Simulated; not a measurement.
A set of 12 reactions (redistribution), with CCSD(T)/CBS values in kJ/mol:

| reaction | ΔE |
| --- | --- |
| `NB1B[SiH2]1` + `[F][GeH2][GaH2]` → `[GaH2][B]1B[SiH2]1` + `[NH2][GeH2][F]` | 63.4 |
| `CN(C)B(F)S` + `[OH][In]([F])[Br]` → `CN(C)B(F)F` + `[OH][In]([SH])[Br]` | -124.8 |
| `Cl[SiH2][ZnH]` + `O[SiH2][BH][GeH3]` → `O[SiH2][BH][ZnH]` + `Cl[SiH2][GeH3]` | 10.4 |
| `C[SiH2][SiH2]O` + `[OH][In]([OH])[F]` → `C[SiH2][SiH](O)F` + `[OH][InH][OH]` | -111.3 |
| `[BH2][GeH2][Cl]` + `BN(C)[SiH2]Cl` → `C[N]([SiH2]Cl)[GeH2][Cl]` + `BB` | 112.3 |
| `[F][GeH]([SH])[Cl]` + `B[NH][AlH][O]C` → `C[O][Ge]([F])([SH])[Cl]` + `B[NH][AlH2]` | 85.1 |
| `[CH3][GeH]([F])[Br]` + `O[SiH2]N[SiH3]` → `[F][GeH2][Br]` + `C[SiH2]N[SiH2]O` | 4.4 |
| `C[SiH2]CBr` + `BCBC` → `CBC[SiH2]C` + `BCBr` | -19.2 |
| `[F][Ge]([F])([SiH3])[Cl]` + `N#[C][In]([Cl])[Cl]` → `N#[C][Ge]([F])([F])[Cl]` + `[SiH3][In]([Cl])[Cl]` | 7.5 |
| `[BH2][AlH][CH3]` + `[SiH3][SiH2]N[SiH2]Cl` → `[BH2][AlH][SiH3]` + `C[SiH2]N[SiH2]Cl` | -18.2 |
| `O=C=N[Si](F)(Cl)Cl` + `[F][SnH3]` → `F[SiH](Cl)Cl` + `O=C=[N][SnH2][F]` | 39.3 |
| `[Br][Al]1[CH2][CH2]1` + `[NH2][SnH2][Cl]` → `[NH2][Al]1[CH2][CH2]1` + `[Cl][SnH2][Br]` | -27.5 |

Program: an electronic-structure code. Geometries: PBE0-D4/def2-TZVP. ΔE: electronic, gas phase. CCSD(T)/CBS is the MP2 limit (def2-TZVPP, def2-QZVPP) plus CCSD(T) − MP2 in def2-TZVPP, frozen cores. DFT in def2-TZVPP. B3LYP here is the variant with VWN-RPA as its local correlation; programs differ in this. def2 core potentials past Kr. For Br, Ga, Ge, In, Sn outer-core shells are correlated without core-valence functions, which leaves a few kJ/mol of doubt a bond. Scalar relativity is left out up to krypton. Each species was taken in one conformer, which may not be the lowest. Close contacts that the SMILES don't draw, and that count in the energies: Br···B 2.32 Å in `BCBr`.

Q: Give the mean, mean absolute and largest difference (level minus CCSD(T)/CBS, kJ/mol) for: r2SCAN-D4, PBE0-D4, B3LYP-D4, ωB97X-V, ωB97M-V, PBE0, B3LYP, MP2/def2-TZVPP, SCS-MP2/def2-TZVPP, CCSD/def2-TZVPP, CCSD(T)/def2-TZVPP, SCS-MP2/def2-QZVPP, HF/CBS(def2), CCSD/CBS(def2). (An estimate is asked.)

A: the program gave:
```csv
level,mean,mean absolute,largest
r2SCAN-D4,1.7,4.9,18.0
PBE0-D4,2.0,4.6,21.7
B3LYP-D4,2.9,5.5,35.6
ωB97X-V,1.6,3.6,14.2
ωB97M-V,1.5,3.9,19.3
PBE0,2.0,5.0,22.1
B3LYP,2.9,5.5,36.7
MP2/def2-TZVPP,-2.1,4.2,-9.2
SCS-MP2/def2-TZVPP,-1.4,2.9,-7.6
CCSD/def2-TZVPP,-0.7,3.9,-9.0
CCSD(T)/def2-TZVPP,-0.6,2.8,7.8
SCS-MP2/def2-QZVPP,-1.1,2.0,-4.3
HF/CBS(def2),-0.5,9.5,30.6
CCSD/CBS(def2),-0.1,1.8,5.3
```

The largest T1 diagnostic in the set is 0.017, for `[OH][In]([OH])[F]` (customary mark 0.02).

CCSD(T)/CBS is a level of theory with its own doubt, and the functionals carry their triple-zeta basis error, so these figures describe this set and don't rank the functionals.

Wall-clock times of runs on species here (5 to 16 atoms): PBE0-D4/def2-TZVPP single point (48 runs), 0.75 to 8 s each on 2 to 4 threads, plus one NVIDIA H100 GPU for 4 of the runs; r2SCAN-D4/def2-TZVPP single point (48 runs), 1.4 to 11 s each on 2 to 4 threads, plus one NVIDIA H100 GPU for 4 of the runs; B97M-V/def2-TZVPP single point (38 runs), 2.3 to 19 s each on 2 to 4 threads; wB97M-V/def2-TZVPP single point (48 runs), 3 to 25 s each on 2 to 4 threads, plus one NVIDIA H100 GPU for 4 of the runs; PBE0-D4/def2-TZVP relaxation (48 runs), 2.6 s to 1.9 min each on 2 to 4 threads, plus one NVIDIA H100 GPU for 5 of the runs; PBE0-D4/def2-TZVP vibrational analysis (38 runs), 17 s to 6.3 min each on 2 to 4 threads. They ran on various AMD EPYC, Arm Neoverse and Intel Xeon processors (where recorded). Some hosts and some GPUs were shared, and the program was a development build.
